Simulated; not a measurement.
An input meant for Cu(NH3)(CN) (CH₃CuN₂) (charge 0, singlet; atoms displaced at random, 0.15 Å in each coordinate).

```yaml
crystal:
  periodic: [false, false, false]
  atoms:
    - {symbol: Cu, position_ang: [-0.307292, 0.034905, -0.689409]}
    - {symbol: N, position_ang: [-0.066759, -0.047891, 1.202473]}
    - {symbol: H, position_ang: [-0.542540, 0.937727, 1.703179]}
    - {symbol: H, position_ang: [1.017650, -0.268001, 1.608064]}
    - {symbol: H, position_ang: [-0.796103, -0.580657, 1.801170]}
    - {symbol: C, position_ang: [0.153322, 0.006747, -2.334365]}
    - {symbol: N, position_ang: [0.068276, -0.099977, -3.705112]}
basis:
  gaussian: {orbitals: def2-SVPD, final_grid: {core_spheres: 1, valence_spheres: 1, degree: 5}}
hamiltonian: {xc: {name: wB97M-V}}
scf: {lower_state_search: light}
```

```sh
$ dft run in.yaml --threads 4 --pin off --events-out ev --progress --plain --max-ram 3916MiB
```

It prints (some lines left out):

```
Functional definition: wB97M-V
1135 factors; their error is unknown
332 factors; integrals over basis functions are off by at most 6.1e-5 eV
mean field evaluation 1: about -48685.6432 eV, gradient 5.2e1 eV
mean field evaluation 2: about -48676.5200 eV, gradient 1.1e2 eV
mean field evaluation 4: about -48691.0112 eV, gradient 7.3e0 eV
mean field evaluation 8: about -48669.1438 eV, gradient 3.5e1 eV
mean field evaluation 16: about -48671.3069 eV, gradient 3.3e-3 eV
mean field -48671.30693615 eV, -1788.6375393066 hartree, gradient 6.2e-5 eV, S^2 0.000000; 0 other end points of the search recorded, 0 dependent functions left out
reference -48671.30710916 eV, -1788.6375456646 hartree; 26, 26 occupied and 92, 92 virtual orbitals, 1135 factors
Total energy: -48671.30710916 eV, -1788.6375456646 hartree
```

Q: Something in this input is off. What?

A: The integration grid is far too coarse. The run converged. The result belongs to that input, not to the species as meant.

Run time: the run behind this (7 atoms in its input) needed 4.7 s of wall time on 4 threads of Arm Neoverse V2. The host was shared, and the program was a development build.
